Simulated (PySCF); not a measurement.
ClZn, charge +1, triplet, geometry from GFN2-xTB of the parent state (such geometries of metal compounds can be far from the true shape) (a state made from the parent by changing its charge; the spin is typed, not shown lowest).

Input for PySCF:
```python
from pyscf import gto, scf

mol = gto.M(
    atom='''
Zn   -0.00000000   -0.00000000   -0.79897282
Cl    0.00000000    0.00000000    1.40995204
''',
    basis='def2-sv(p)',
    charge=1,
    spin=2,
    verbose=4,
)

mf = scf.UHF(mol)
mf.kernel()
mf.analyze()
```

What is the computed HOMO energy (PySCF with HF/def2-SV(P))?

-14.45 eV

What is the computed total energy (HF/def2-SV(P))?

-2236.5963 Eh

What number of basis functions does HF/def2-SV(P) give?

42

Predict the nuclear repulsion energy from HF/def2-SV(P).

122.1773 Eh

Give the <S^2> at the level HF/def2-SV(P).

2.007

These values belong to the state on which the SCF converged, which isn't shown to be the lowest.
